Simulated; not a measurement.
The numbers below are computed, except where a source is named.
Am67+, 28 electrons, occupied as [Ar] 3d10 (the NIST ground configuration). Code: a radial shooting solver on a logarithmic mesh with Libxc functionals. Model: Dirac Kohn-Sham, LDA (Slater exchange, Perdew-Wang correlation), spin-unpolarised, spherical densities, finite nucleus; Fermi nuclear charge, rms radius 5.9048 fm. Some entries of the table are withheld. Estimate them.

orbital,occ.,eigenvalue (eV),<r> (bohr),<1/r> (bohr^-1)
1s1/2,2,-129471.0,0.01302,129.7
2s1/2,2,-28002.01,0.05368,33.14
2p1/2,2,-27247.59,0.04321,33.15
2p3/2,4,-22728.53,0.05378,23.72
3s1/2,2,-10141.48,0.1374,12.29
3p1/2,2,-9804.681,0.1285,(1)
3p3/2,4,-8701.642,0.1460,(2)
3d3/2,4,-8184.722,(3),9.588
3d5/2,6,-7959.795,(4),9.100

Answer. 
(1) 3p1/2 <1/r> (bohr^-1): 12.21
(2) 3p3/2 <1/r> (bohr^-1): 9.714
(3) 3d3/2 <r> (bohr): 0.1252
(4) 3d5/2 <r> (bohr): 0.1303

Time and hardware: the calculation behind this took 0.04 s of wall time on one thread (processor not recorded).
